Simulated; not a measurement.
Reactions of C3H8Si (`CC(C)[SiH]`).

Calculated with an electronic-structure code (gas phase, PBE0-D4/def2-TZVP geometries, no zero-point term in ΔE). CBS: MP2 limit from def2 TZ/QZ plus the TZ coupled-cluster correction, frozen cores. This one scheme is used for every species, atoms too. Functionals use def2-TZVPP. B3LYP here is the variant with VWN-RPA as its local correlation; programs differ in this. Open shells (•) are unrestricted, without spin–orbit coupling. Spin–orbit coupling would lower the free atoms: a little for C, Si. Elements past krypton have def2 core potentials. Bonds to In, Zr are less sure, by a few kJ/mol each and by 10 to 20 or more in all where they break to atoms, as the def2 sets lack core-valence functions. Each species was taken in one conformer, which may not be the lowest.

| reaction | CCSD/CBS(def2) (eV) | B3LYP-D4 (eV) |
| --- | --- | --- |
| `CC(C)[SiH]` + `[NH2][InH2]` → `C[NH][InH2]` + `CC[SiH]` | 0.36 | 0.35 |
| `CC(C)[SiH]` + H₂O → `O[SiH]` + `CCC` | -1.59 | -1.61 |
| `CC(C)[SiH]` + NH₃ → `N[SiH]` + `CCC` | -1.47 | -1.47 |
| `CC(C)[SiH]` + `C#[C][Zr]([OH])([OH])[F]` → `C#[C][Zr]([OH])([F])[O]C` + `CC[SiH]` | 0.39 | 0.33 |
| `CC(C)[SiH]` + `NB(F)[SiH3]` → `CNB(F)[SiH3]` + `CC[SiH]` | 0.28 | 0.27 |
| `CC(C)[SiH]` → 3 C• + 8 H• + Si• | 44.71 | 45.32 |
| `CC(C)[SiH]` + `O[SiH3]` → `CC(C)O[SiH3]` + `[SiH2]` | 0.50 | 0.50 |
| `CC(C)[SiH]` + `O[SiH3]` → `[SiH]O[SiH3]` + `CCC` | -1.72 | -1.73 |
| `CC(C)[SiH]` → `C[CH]C`• + `[SiH]`• | 2.86 | 2.78 |
| `CC(C)[SiH]` + H₂ → `CC[SiH]` + CH₄ | -0.82 | -0.78 |

Question: Give the CCSD(T)/CBS values in the same order. (Estimate.)

Answer: The calculation gave: 0.40, -1.53, -1.41, 0.44, 0.33, 45.26, 0.57, -1.65, 3.03, -0.73 eV.

Largest T1 diagnostic: 0.034, for `[SiH]`•, so its coupled-cluster energy is less sure.

Wall times of runs on species here (2 to 15 atoms): PBE0-D4/def2-TZVPP single point (21 runs), 0.05 to 6 s each on 2 to 4 threads, plus one NVIDIA H100 GPU for one of the runs; PBE0-D4/def2-TZVP vibrational analysis (20 runs), 0.15 s to 4.1 min each on 2 to 4 threads, plus one NVIDIA H100 GPU for one of the runs. They ran on various AMD EPYC and Arm Neoverse processors (where recorded). Some hosts and some GPUs were shared, and the program was a development build.
